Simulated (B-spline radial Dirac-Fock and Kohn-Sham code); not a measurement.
**Binding energies of Po³⁶⁺**

System: polonium as Po³⁶⁺ in the configuration 1s2 2s2 2p6 3s2 3p6 3d10 4s2 4p6 4d10 4f2; nuclear rms radius 5.5628 fm (A = 209).

Method: Dirac-Fock ΔSCF + Breit + QED. Computed with a B-spline atomic structure program. The model has no electron correlation. Energies are counted from the vacuum level.

All terms are in eV, carry their sign (relaxation lowers the binding energy) and add up to the binding energy; ⟨r⟩ is the mean radius of the orbital in the initial state.

| subshell | −ε (Koopmans) | relaxation | Gaunt | retardation | self-energy | vacuum polarisation | binding energy | ⟨r⟩ (bohr) |
| --- | --- | --- | --- | --- | --- | --- | --- | --- |
| K (1s) | 95160.0 | -72.43 | -388.19 | 36.81 | -238.41 | 52.56 | 94550.4 | 0.016 |
| L1 (2s) | 18498.9 | -33.87 | -45.82 | 3.50 | -36.74 | 7.70 | 18393.7 | 0.065 |
| L2 (2p1/2) | 17806.0 | -39.01 | -77.54 | 8.00 | -1.76 | 0.62 | 17696.3 | 0.053 |
| L3 (2p3/2) | 15347.3 | -34.53 | -51.60 | 11.62 | -3.15 | -0.25 | 15269.4 | 0.062 |
| M1 (3s) | 5632.6 | -11.51 | -9.21 | 0.69 | -8.67 | 1.79 | 5605.6 | 0.167 |
| M2 (3p1/2) | 5322.7 | -12.60 | -15.47 | 1.37 | -0.62 | 0.16 | 5295.5 | 0.158 |
| M3 (3p3/2) | 4757.2 | -10.89 | -10.08 | 2.35 | -0.83 | -0.07 | 4737.7 | 0.174 |
| M4 (3d3/2) | 4259.9 | -13.42 | -6.96 | 0.63 | 0.58 | -0.08 | 4240.6 | 0.151 |
| M5 (3d5/2) | 4141.8 | -12.77 | -4.95 | 0.69 | 0.27 | -0.08 | 4124.9 | 0.156 |
| N1 (4s) | 2306.0 | -2.12 | -2.65 | 0.24 | -2.53 | 0.52 | 2299.4 | 0.351 |
| N2 (4p1/2) | 2167.4 | -2.24 | -4.32 | 0.42 | -0.17 | 0.05 | 2161.1 | 0.349 |
| N3 (4p3/2) | 2003.1 | -1.85 | -2.77 | 0.71 | -0.24 | -0.02 | 1998.9 | 0.375 |
| N4 (4d3/2) | 1777.6 | -2.05 | -1.77 | 0.20 | 0.16 | -0.02 | 1774.2 | 0.367 |
| N5 (4d5/2) | 1744.6 | -1.89 | -1.21 | 0.23 | 0.07 | -0.02 | 1741.8 | 0.375 |
| N6,7 (4f) | 1483.8 | -2.26 | -0.17 | 0.05 | 0.12 | -0.02 | 1481.5 | 0.352 |

For the deepest level, K (1s), the Breit terms make up -0.372 % of the binding energy, QED -0.197 % and orbital relaxation -0.077 %.

Spin-orbit splittings: 2p 2426.9 eV, 3p 557.8 eV, 3d 115.7 eV, 4p 162.2 eV, 4d 32.38 eV.

Going to the tabulated ground configuration of the next ion removes an electron from N6,7 (4f), computed at 1481.5 eV. NIST lists 1510 ± 70 eV as the ionisation energy of this species (theoretical), +28.50 eV from the computed value, within the stated uncertainty.
